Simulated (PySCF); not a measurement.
C4H8O2, SMILES C1COCCO1: 1,4-dioxane in its twist-boat form, a higher-energy conformer than the chair that the molecule normally takes. Coordinates come from a PBE0-D3(BJ)/def2-SVP optimisation. The values are those of a single conformer.

Q: Give the equilibrium geometry at PBE0-D3(BJ)/def2-SVP (PySCF confirms it by a frequency run) as a Z-matrix, and its point group. (Estimate from the structure and the level; the computed values follow.)

A: Several could match; the one computed here: point group D2.
```
C
H 1 1.1019
H 1 1.1084 2 107.22
O 1 1.4087 2 107.82 3 -119.03
C 4 1.4087 1 114.04 2 -149.31
H 5 1.1019 4 107.82 1 -149.31
H 5 1.1084 6 107.22 4 119.03
C 1 1.5140 2 110.13 3 118.72
H 8 1.1019 1 110.13 2 -59.81
H 8 1.1084 9 107.22 1 -118.72
O 8 1.4087 9 107.82 10 -119.03
C 11 1.4087 8 114.04 9 -149.31
H 12 1.1019 11 107.82 8 -149.31
H 12 1.1084 13 107.22 11 119.03
```
Charge 0, spin multiplicity 1.
